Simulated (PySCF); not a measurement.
Isomers of C7H13P, from PBE0-D3(BJ)/def2-SVP geometry optimisation, gas phase (PySCF 2.14.0). One conformer each, no zero-point energy, no frequencies.

Question: Which is lowest in electronic energy at this level?
A. `[CH3:1][C:2]1=[C:3]([CH3:4])[CH2:5][P:6]([CH3:7])[CH2:8]1` with C2–C3–C5–P6 13°, C3–C5–P6–C7 82°, C5–P6–C8–C2 16°, C1–C2–C8–P6 169°: A = 2473, B = 1362, C = 1075 MHz, dipole 1.56 D
B. `[CH3:1][C:2]#[C:3][PH:4][CH2:5][CH:6]([CH3:7])[CH3:8]` with C3–P4–C5–C6 -92°, P4–C5–C6–C7 61°: A = 2792, B = 865.1, C = 726.1 MHz, dipole 1.56 D
C. `[CH3:1][C:2]#[C:3][P:4]([CH3:5])[CH:6]([CH3:7])[CH3:8]` with C3–P4–C6–C7 171°: A = 2574, B = 962.1, C = 760.8 MHz, dipole 1.56 D
D. `[CH3:1][CH2:2][P:3]1[CH2:4][CH:5]=[C:6]([CH3:7])[CH2:8]1` with C1–C2–P3–C4 -173°, C2–P3–C4–C5 84°, P3–C4–C5–C6 11°, C5–C6–C8–P3 -12°, C2–P3–C8–C6 -83°: A = 2623, B = 1218, C = 1017 MHz, dipole 1.42 D
E. `CC#CPC(C)(C)C`: A = 3079, B = 880.1, C = 814.4 MHz, dipole 1.59 D
F. `[CH2:1]1[CH2:2][CH:3]2[CH2:4][CH2:5][CH2:6][P:7]2[CH2:8]1` with C8–C1–C2–C3 -49°, C1–C2–C3–C4 -79°, C2–C3–C4–C5 138°, C3–C4–C5–C6 -45°: A = 2590, B = 1758, C = 1356 MHz, dipole 1.48 D

Answer: F. That is `C1CC2P(C1)CCC2`, 12.4 kcal/mol below the next.

```
         SMILES                                              mapped SMILES      E (Eh)  relative (kcal/mol)  relative (kJ/mol)  dipole (D)
   C1CC2CCCP2C1  [CH2:1]1[CH2:2][CH:3]2[CH2:4][CH2:5][CH2:6][P:7]2[CH2:8]1  -615.19770                  0.0                0.0        1.48
CC1=C(C)CP(C)C1  [CH3:1][C:2]1=[C:3]([CH3:4])[CH2:5][P:6]([CH3:7])[CH2:8]1  -615.17792                 12.4               51.9        1.56
  CCP1CC=C(C)C1   [CH3:1][CH2:2][P:3]1[CH2:4][CH:5]=[C:6]([CH3:7])[CH2:8]1  -615.17135                 16.5               69.2        1.42
  CC#CP(C)C(C)C     [CH3:1][C:2]#[C:3][P:4]([CH3:5])[CH:6]([CH3:7])[CH3:8]  -615.11787                 50.1              209.6        1.56
  CC#CPC(C)(C)C     [CH3:1][C:2]#[C:3][PH:4][C:5]([CH3:6])([CH3:7])[CH3:8]  -615.11373                 52.7              220.5        1.59
    CC#CPCC(C)C      [CH3:1][C:2]#[C:3][PH:4][CH2:5][CH:6]([CH3:7])[CH3:8]  -615.11074                 54.6              228.3        1.56
```

As drawn, the highest has a C≡C bond, which the lowest lacks.

Cost: 6 timed runs behind this (PBE0-D3(BJ)/def2-SVP geometry optimisation; inputs of 21 atoms) needed 77 s to 2.7 min of wall time each (median 1.7 min), on one thread of various AMD EPYC and Arm Neoverse processors. The hosts were shared, so the times are rough.
